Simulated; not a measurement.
Reactions of `O[SiH2][Si](O)(Cl)Cl`.

Calculated with an electronic-structure code (gas phase, PBE0-D4/def2-TZVP geometries, no zero-point term in ΔE). CCSD(T)/CBS is the MP2 limit (def2-TZVPP, def2-QZVPP) plus CCSD(T) − MP2 in def2-TZVPP, frozen cores. This one scheme is used for every species. For Br, Ge, Se outer-core shells are correlated without core-valence functions, which leaves a few kJ/mol of doubt a bond. Scalar relativity is left out up to krypton. Each species was taken in one conformer, which may not be the lowest.

| reaction | CCSD(T)/CBS(def2) (kJ/mol) |
| --- | --- |
| `O[SiH2][Si](O)(Cl)Cl` + CH₃OH → `CO[Si](O)(Cl)Cl` + `O[SiH3]` | -122 |
| `O[SiH2][Si](O)(Cl)Cl` + `O[Si@H](Cl)[Si@H](F)Cl` → `O[SiH](Cl)[Si](O)(Cl)Cl` + `O[SiH2][SiH](F)Cl` | -1 |
| `O[SiH2][Si](O)(Cl)Cl` + `OB(F)Br` → `O[SiH2]B(F)Br` + `O[Si](O)(Cl)Cl` | 36 |
| `O[SiH2][Si](O)(Cl)Cl` + `N[Si](O)(Cl)Cl` → `O[SiH2]N[Si](O)(Cl)Cl` + `O[SiH](Cl)Cl` | ? |
| `O[SiH2][Si](O)(Cl)Cl` + `C[SeH]` → `C[Se][SiH2]O` + `O[SiH](Cl)Cl` | ? |
| `O[SiH2][Si](O)(Cl)Cl` + `N=CF` → `O[SiH2]/N=C/F` + `O[SiH](Cl)Cl` | -74 |
| `O[SiH2][Si](O)(Cl)Cl` + `[NH2][GeH2][OH]` → `O[SiH2][NH][GeH2][OH]` + `O[SiH](Cl)Cl` | -99 |
| `O[SiH2][Si](O)(Cl)Cl` + `O[SiH2][CH2][GeH3]` → `O[SiH2]C[Si](O)(Cl)Cl` + `O[SiH2][GeH3]` | ? |
| `O[SiH2][Si](O)(Cl)Cl` + `C=COCO` → `OCO[SiH2]O` + `C=C[Si](O)(Cl)Cl` | -193 |
| `O[SiH2][Si](O)(Cl)Cl` + `[F][GeH2][O][SiH3]` → `O[SiH2][GeH2][F]` + `O[Si](Cl)(Cl)O[SiH3]` | -89 |

Q: Fill in the missing values. (Estimate.)

A: The calculation gave: `O[SiH2][Si](O)(Cl)Cl` + `N[Si](O)(Cl)Cl` → `O[SiH2]N[Si](O)(Cl)Cl` + `O[SiH](Cl)Cl`: -88.8 kJ/mol; `O[SiH2][Si](O)(Cl)Cl` + `C[SeH]` → `C[Se][SiH2]O` + `O[SiH](Cl)Cl`: -76.6 kJ/mol; `O[SiH2][Si](O)(Cl)Cl` + `O[SiH2][CH2][GeH3]` → `O[SiH2]C[Si](O)(Cl)Cl` + `O[SiH2][GeH3]`: -57.0 kJ/mol.

Largest T1 diagnostic: 0.013, for `N=CF`.

Wall-clock times of runs on species here (5 to 13 atoms): PBE0-D4/def2-TZVPP single point (28 runs), 0.75 to 12 s each on 2 to 4 threads, plus one NVIDIA H100 GPU for 8 of the runs; CCSD(T)/def2-QZVPP single point (4 runs), 26 s to 5.7 min each on 2 threads, plus one NVIDIA H100 GPU for 2 of the runs. They ran on various AMD EPYC and Arm Neoverse processors (where recorded). Some hosts and some GPUs were shared with other jobs. The program was a development build.
